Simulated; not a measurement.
Reactions of FH₃N₂OW (`[NH]=[W](=[NH])([OH])[F]`).

Gas-phase electronic energies from the program, PBE0-D4/def2-TZVP geometries. CBS: MP2 limit from def2 TZ/QZ plus the TZ coupled-cluster correction, frozen cores. This one scheme is used for every species. DFT in def2-TZVPP. B3LYP here is the variant with VWN-RPA as its local correlation; programs differ in this. def2 core potentials past Kr. For Hf, W outer-core shells are correlated without core-valence functions, which leaves a few kJ/mol of doubt a bond. One conformer a species, not always the lowest.

| reaction | HF/CBS(def2) (eV) | PBE0-D4 (eV) | B3LYP-D4 (eV) | CCSD(T)/CBS(def2) (eV) |
| --- | --- | --- | --- | --- |
| `[NH]=[W](=[NH])([OH])[F]` + `[NH2][Hf]([NH2])([OH])[OH]` → `[NH]=[W](=[NH])([NH2])[OH]` + `[NH2][Hf]([OH])([OH])[F]` | -0.72 | -0.71 | -0.70 | -0.73 |
| `[NH]=[W](=[NH])([OH])[F]` + `[CH3][Al]([OH])[SiH3]` → `[CH3][W](=[NH])(=[NH])[F]` + `[OH][Al]([OH])[SiH3]` | -0.48 | -0.35 | -0.39 | -0.48 |
| `[NH]=[W](=[NH])([OH])[F]` + HCl → `[NH]=[W](=[NH])([OH])[Cl]` + H–F | 0.03 | -0.10 | -0.03 | -0.16 |
| `[NH]=[W](=[NH])([OH])[F]` + H₂O → `[NH]=[W](=[NH])([OH])[OH]` + H–F | 0.38 | 0.31 | 0.34 | 0.27 |
| `[NH]=[W](=[NH])([OH])[F]` + `CO[SiH](N)Cl` → `[NH]=[W](=[NH])([NH2])[F]` + `CO[SiH](O)Cl` | -0.30 | -0.26 | -0.27 | -0.31 |
| `[NH]=[W](=[NH])([OH])[F]` + NH₃ → `[NH]=[W](=[NH])([NH2])[F]` + H₂O | 0.26 | 0.20 | 0.23 | 0.16 |
| `[NH]=[W](=[NH])([OH])[F]` + `[CH3][Al]1[CH2][O]1` → `[CH3][W](=[NH])(=[NH])[OH]` + `[F][Al]1[CH2][O]1` | -0.33 | -0.20 | -0.24 | -0.40 |
| `[NH]=[W](=[NH])([OH])[F]` + H–F → `[NH]=[W](=[NH])([F])[F]` + H₂O | -0.32 | -0.26 | -0.29 | -0.23 |
| `[NH]=[W](=[NH])([OH])[F]` + CH₄ → `[CH3][W](=[NH])(=[NH])[OH]` + H–F | 1.56 | 1.39 | 1.49 | 1.29 |
| `[NH]=[W](=[NH])([OH])[F]` + CH₄ → `[CH3][W](=[NH])(=[NH])[F]` + H₂O | 1.17 | 1.07 | 1.15 | 1.00 |

Largest T1 diagnostic: 0.020, for `[NH]=[W](=[NH])([OH])[OH]`.

Wall-clock times of runs on species here (2 to 11 atoms): PBE0-D4/def2-TZVPP single point (21 runs), 0.15 to 5.5 s each on 2 to 4 threads; B3LYP-D4/def2-TZVPP single point (21 runs), 0.25 to 8 s each on 2 to 4 threads; CCSD(T)/def2-TZVPP single point (21 runs), 0.25 s to 8.8 min each on 2 to 4 threads, plus one NVIDIA H100 GPU for 2 of the runs; PBE0-D4/def2-TZVP vibrational analysis (19 runs), 0.8 s to 4 min each on 2 to 4 threads. They ran on various AMD EPYC, Arm Neoverse and Intel Xeon processors (where recorded). Some hosts and some GPUs were shared, so the times are rough. The program was a development build.
